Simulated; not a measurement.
Correlation energies of `FC[SiH2][ZnH]` by basis set

```
atom   x (Å)   y (Å)   z (Å)
  F1   1.790   0.871  -0.004
  C2   0.475   1.234  -0.300
 Si3  -0.735  -0.076   0.381
 Zn4   0.106  -2.262  -0.060
  H5   0.387   1.321  -1.387
  H6   0.298   2.223   0.133
  H7  -2.054   0.207  -0.261
  H8  -0.918   0.170   1.842
  H9   0.653  -3.689  -0.345
```

The species carries charge 0 and has multiplicity 1. For Zn the d shell is correlated and the shells below it are frozen. Scalar relativity is left out up to krypton. The structure was optimised at the PBE0-D4/def2-TZVP level. It is one conformer, not always the lowest. Frozen core, restricted reference, the Gaussian-basis code of the program.

| basis | HF (Eh) | MP2 corr. | CCSD corr. | (T) | CCSD(T) total |
| --- | --- | --- | --- | --- | --- |
| def2-SVP | -2206.47236 | -0.72948 | -0.75067 | ? | ? |
| def2-TZVPP | ? | -1.05801 | -1.04845 | ? | ? |
| def2-QZVPP | -2207.04680 | ? | – | – | – |

Task: Fill in the withheld values. (Estimate.)

Result: the program gave: def2-SVP (T): -0.01885; def2-SVP CCSD(T) total: -2207.24188; def2-TZVPP HF (Eh): -2206.99067; def2-TZVPP (T): -0.03390; def2-TZVPP CCSD(T) total: -2208.07302; def2-QZVPP MP2 corr.: -1.13928.

Wall-clock times of runs on this molecule (9 atoms): PBE0-D4/def2-SVP single point, 0.9 s; PBE0-D4/def2-TZVPP single point, 2.5 s; PBE0-D4/def2-QZVPP single point, 6 s; PBE0-D4/def2-TZVP relaxation, 22 s; PBE0-D4/def2-TZVP vibrational analysis, 88 s. They ran on 4 threads of Arm Neoverse V2. The hosts were shared, and the program was a development build.
